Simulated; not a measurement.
Fr69+, 18 electrons, occupied as [Ar].

Calculated with a radial shooting solver on a logarithmic mesh with Libxc functionals: Dirac Kohn-Sham, BLYP, spin-unpolarised, spherical densities, finite nucleus; Fermi nuclear charge, rms radius 5.6951 fm.

Energy parts (eV):
total: -510377.05
kinetic: 631735.25
electron-nucleus: -1186267.44
Hartree: 50264.05
exchange-correlation: -6108.92

Orbitals (lengths in bohr, moments of r in powers of bohr; r(90%) holds 90 % of the orbital's charge):
orbital,occ.,eigenvalue (eV),<r^2>,<1/r>,<r>,r(90%),small-component weight
1s1/2,2,-106868.5,0.0003057,111.3,0.01480,0.0273,1.12e-01
2s1/2,2,-24082.13,0.004467,28.06,0.06099,0.0960,2.65e-02
2p1/2,2,-23456.60,0.003106,27.97,0.04970,0.0835,2.65e-02
2p3/2,4,-20501.58,0.004229,21.55,0.05900,0.0956,2.30e-02
3s1/2,2,-9454.207,0.02599,10.99,0.1505,0.220,1.02e-02
3p1/2,2,-9215.358,0.02309,10.90,0.1406,0.211,1.01e-02
3p3/2,4,-8436.425,0.02779,9.152,0.1548,0.230,9.18e-03
3d3/2,0,-8119.595,0.02019,9.012,0.1320,0.202,8.94e-03
3d5/2,0,-7945.864,0.02141,8.639,0.1364,0.207,8.71e-03
4s1/2,0,-4966.296,0.09308,5.608,0.2870,0.407,5.10e-03

The highest occupied level is 3p3/2 at -8436.4 eV. The electron density at the nucleus is 4.072e+06 e/bohr^3.

Time and hardware: the run behind this took 0.09 s (wall time) on one thread (processor not recorded).
